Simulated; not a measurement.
A set of 12 reactions (atomization), with CCSD(T)/CBS values in kJ/mol:

```
                                                reaction      ΔE
                    `N[SiH2]SS` → 5 H• + N• + 2 S• + Si•  2784.2
                   `[SiH3]CC=S` → 2 C• + 6 H• + S• + Si•  3499.5
                   `N[Si](N)F`• → F• + 4 H• + 2 N• + Si•  2859.4
                   `N[SiH]1NP1` → 5 H• + 2 N• + P• + Si•  2905.8
                              `C1CO1` → 2 C• + 4 H• + O•  2720.8
      `[CH3][AlH][C](=N)O` → Al• + 2 C• + 6 H• + N• + O•  4026.1
    `[GaH2][CH]1C[CH2][GeH2]1` → 3 C• + Ga• + Ge• + 9 H•  4736.5
`O[Si@@H](Cl)[Si@@H](O)Cl` → 2 Cl• + 4 H• + 2 O• + 2 Si•  3558.9
   `N[SiH2]C(=O)[SeH]` → C• + 5 H• + N• + O• + Se• + Si•  3481.0
                   `ClC(Cl)=CI` → 2 C• + 2 Cl• + H• + I•  1987.0
     `C[C@H]1[SiH2][Si@@H]1F` → 2 C• + F• + 7 H• + 2 Si•  4316.0
                     `C=C1N=C1O` → 3 C• + 3 H• + N• + O•  3431.1
```

Calculated with an electronic-structure code (gas phase, PBE0-D4/def2-TZVP geometries, no zero-point term in ΔE). CCSD(T)/CBS is the MP2 limit (def2-TZVPP, def2-QZVPP) plus CCSD(T) − MP2 in def2-TZVPP, frozen cores. This one scheme is used for every species, atoms too. Functionals use def2-TZVPP. B3LYP here is the variant with VWN-RPA as its local correlation; programs differ in this. No spin–orbit coupling; open shells (•) take unrestricted orbitals. Spin–orbit coupling would lower the free atoms: a little for Al, C, Cl, F, O, S, Si; clearly for Ga, Ge, Se; strongly for I. Elements past krypton have def2 core potentials. Bonds to Ga, Ge, I, Se are less sure, by a few kJ/mol each and by 10 to 20 or more in all where they break to atoms, as the def2 sets lack core-valence functions. Scalar relativity is left out up to krypton. One conformer a species, not always the lowest.

Give the mean, mean absolute and largest difference (level minus CCSD(T)/CBS, kJ/mol) for: PBE-D4, r2SCAN-D4, ωB97X-V, ωB97M-V, PBE, r2SCAN, B3LYP, HF/def2-TZVPP, SCS-MP2/def2-TZVPP, CCSD/def2-TZVPP, CCSD(T)/def2-TZVPP, HF/def2-QZVPP, HF/CBS(def2), MP2/CBS(def2). (An estimate is asked.)

The program gave:
```tsv
level	mean	mean absolute	largest
PBE-D4	76.8	76.8	215.4
r2SCAN-D4	6.8	12.7	42.3
ωB97X-V	13.7	15.2	44.3
ωB97M-V	8.8	15.1	36.7
PBE	55.2	59.6	202.2
r2SCAN	1.6	12.4	39.0
B3LYP	-41.8	43.1	-106.3
HF/def2-TZVPP	-1017.9	1017.9	-1255.5
SCS-MP2/def2-TZVPP	-56.6	56.6	-75.2
CCSD/def2-TZVPP	-164.4	164.4	-196.2
CCSD(T)/def2-TZVPP	-103.7	103.7	-127.3
HF/def2-QZVPP	-1011.5	1011.5	-1254.5
HF/CBS(def2)	-1010.6	1010.6	-1254.2
MP2/CBS(def2)	63.4	63.4	127.6
```

The largest T1 diagnostic in the set is 0.018, for Al• (customary mark 0.045).

CCSD(T)/CBS is a level of theory with its own doubt, and the functionals carry their triple-zeta basis error, so these figures describe this set and don't rank the functionals.

Wall-clock times of runs on species here (6 to 14 atoms): PBE-D4/def2-TZVPP single point (12 runs), 1 to 6 s each on 2 to 4 threads, plus one NVIDIA H100 GPU for 2 of the runs; wB97X-V/def2-TZVPP single point (12 runs), 2.4 to 13 s each on 2 to 4 threads, plus one NVIDIA H100 GPU for 2 of the runs; MP2/def2-QZVPP single point (12 runs), 3.5 to 34 s each on 2 to 4 threads, plus one NVIDIA H100 GPU for 2 of the runs; PBE0-D4/def2-TZVP vibrational analysis (8 runs), 15 s to 3.3 min each on 2 to 4 threads, plus one NVIDIA H100 GPU for one of the runs. They ran on various AMD EPYC, Arm Neoverse and Intel Xeon processors (where recorded). Some hosts and some GPUs were shared, and the program was a development build.
